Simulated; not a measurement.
Reactions of ClH₃SiZn (`Cl[SiH2][ZnH]`).

Isolated molecules relaxed with PBE0-D4/def2-TZVP; ΔE leaves out vibrations. CBS: MP2 limit from def2 TZ/QZ plus the TZ coupled-cluster correction, frozen cores. def2 core potentials past Kr. For Ge, Sn outer-core shells are correlated without core-valence functions, which leaves a few kJ/mol of doubt a bond. Scalar relativity is left out up to krypton. One conformer a species, not always the lowest. Close contacts that the SMILES don't draw, and that count in the energies: H···B 1.34 Å in `BB[SiH2]O`.

**Question.** Order these by ΔE at CCSD(T)/CBS, lowest first. (Estimate.)
A. `Cl[SiH2][ZnH]` + `CC[O][SnH3]` → `C[CH2][ZnH]` + `Cl[SiH2][O][SnH3]`
B. `Cl[SiH2][ZnH]` + `BN[SiH2][SiH3]` → `BN([SiH2][SiH3])[SiH2]Cl` + `[ZnH2]`
C. `Cl[SiH2][ZnH]` + `BB[SiH2]O` → `O[SiH2][SiH2][ZnH]` + `BBCl`
D. `Cl[SiH2][ZnH]` + `[NH2][GeH2][Cl]` → `Cl[SiH2][NH][GeH2][Cl]` + `[ZnH2]`

**Answer.** A (-166.5 kJ/mol), D (-49.8 kJ/mol), B (-37.5 kJ/mol), C (+9.5 kJ/mol).

Largest T1 diagnostic: 0.016, for `[ZnH2]`.

Wall-clock times of runs on species here: PBE0-D4/def2-TZVP vibrational analysis (9 runs), 9 s to 3 min each. They ran on 2 to 4 threads of various AMD EPYC and Arm Neoverse processors (where recorded). Some shared hosts; development build.
